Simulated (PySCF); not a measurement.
C4H12N (SMILES CC[NH2+]CC), charge +1, singlet, geometry from GFN2-xTB, with bond 6-1 (H–C) at 2.0 times its length. The run is spin-restricted: no broken-symmetry singlet was tried, which may lie lower for a bond stretched this far.

The PySCF input:
```python
from pyscf import gto, scf, dft

mol = gto.Mole()
mol.atom = '''
    C     2.32118577    0.48145458    0.31698878
    C     0.96756250   -0.17322352    0.51847328
    N     0.08849413    0.08751644   -0.65705893
    C    -1.25486981   -0.56366406   -0.60952128
    C    -2.15389824    0.08556691    0.42568360
    H     3.33556583   -0.31162722   -1.43616124
    H     2.95005381    0.28265233    1.17969692
    H     2.22997426    1.56038370    0.21639354
    H     1.07575142   -1.25364395    0.62804078
    H     0.48229329    0.22374059    1.41004296
    H    -0.04377017    1.10424493   -0.74172856
    H     0.59069458   -0.22438923   -1.49748750
    H    -1.70677435   -0.47369107   -1.59925128
    H    -1.11223351   -1.62257605   -0.38810757
    H    -3.14459500   -0.35452648    0.35870007
    H    -1.79437736   -0.07388486    1.43770990
    H    -2.25473300    1.15335782    0.24524340
'''
mol.basis = 'sto-3g'
mol.charge = 1
mol.verbose = 4
mol.build()

mf = dft.RKS(mol)
mf.xc = 'camb3lyp'
mf.kernel()
```

Estimate the HOMO energy that CAMB3LYP/STO-3G (PySCF) returns for this input.

-11.33 eV

Give the total energy at the level CAMB3LYP/STO-3G.

-211.2615 Eh

Predict the HOMO-LUMO gap from CAMB3LYP/STO-3G.

8.09 eV

Give the Mulliken (on the basis functions themselves) charges in atom order at the level CAMB3LYP/STO-3G.

C1 -0.16, C2 -0.06, N3 -0.28, C4 -0.05, C5 -0.25, H6 0.04, H7 0.12, H8 0.10, H9 0.14, H10 0.14, H11 0.31, H12 0.32, H13 0.14, H14 0.14, H15 0.13, H16 0.11, H17 0.10

Predict the number of basis functions from CAMB3LYP/STO-3G.

37
